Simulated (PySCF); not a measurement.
A table of computed molecular properties with gaps.

| no. | species (SMILES) | atoms | electrons | dipole moment (D) | HOMO energy (eV) | LUMO energy (eV) | smallest rotational constant (GHz) |
| --- | --- | --- | --- | --- | --- | --- | --- |
| 1 | CC#C[P@](C)(=O)C(F)=C(F)F | 17 | 92 | 4.88 | -7.55 | -0.74 | ? |
| 2 | C#CCP(C[SiH3])C(F)(F)F | 18 | 94 | 2.02 | ? | 0.04 | 0.527 |
| 3 | C[C@H]1CCCOC1 | 19 | 56 | 1.45 | -7.09 | ? | 1.670 |
| 4 | OCC1CCCC1 | 19 | 56 | 1.70 | ? | 1.19 | 1.420 |
| 5 | CC1(C)COC(=O)O1 | 16 | 62 | 5.87 | ? | 0.91 | 1.557 |

Levels: PBE0/pcSseg-1 for dipole moment, HOMO energy and LUMO energy; GFN2-xTB for smallest rotational constant. Geometries: GFN2-xTB. All species are isolated and taken at one optimised geometry, non-relativistic unless stated. Electronic properties by PySCF.

Dipoles, sizes and rotational constants follow the conformer. The torsions of the flexible species, by atom-mapped SMILES:
- `[CH3:1][C:2]#[C:3][P@:4]([CH3:5])(=[O:6])[C:7]([F:8])=[C:9]([F:10])[F:11]`: C3–P4–C7–F8 -123°
- `[CH:1]#[C:2][CH2:3][P:4]([CH2:5][SiH3:6])[C:7]([F:8])([F:9])[F:10]`: C2–C3–P4–C5 68°, C3–P4–C5–Si6 164°, C3–P4–C7–F8 176°

The conformers of `C[C@H]1CCCOC1` and `OCC1CCCC1` aren't listed.

Row 1: the smallest rotational constant?

0.549 GHz.

What is the HOMO energy in row 2?

-7.65 eV.

Row 3: the LUMO energy?

1.54 eV.

What is the HOMO energy in row 4?

-7.57 eV.

Row 5: the HOMO energy?

-8.47 eV.

In the completed table, which rows hold the lowest and the highest LUMO energy, and what is the mean?

Row 1 the lowest (-0.74 eV), row 3 the highest (1.54 eV); the mean over the 5 rows is 0.59 eV.

In the completed table, which rows hold the lowest and the highest HOMO energy, and what is the mean?

Row 5 the lowest (-8.47 eV), row 3 the highest (-7.09 eV); the mean over the 5 rows is -7.67 eV.

What is the HOMO–LUMO gap, row by row?

row 1: 6.81, row 2: 7.69, row 3: 8.63, row 4: 8.76, row 5: 9.38 eV.

Cost: 5 timed runs behind this (PBE0/pcSseg-1 NMR shielding; inputs of 16 to 19 atoms) took 33 s to 2.2 min of wall time each (median 53 s), on one thread of Arm Neoverse V1 (where recorded). Some hosts were shared with other jobs, which can slow a run.
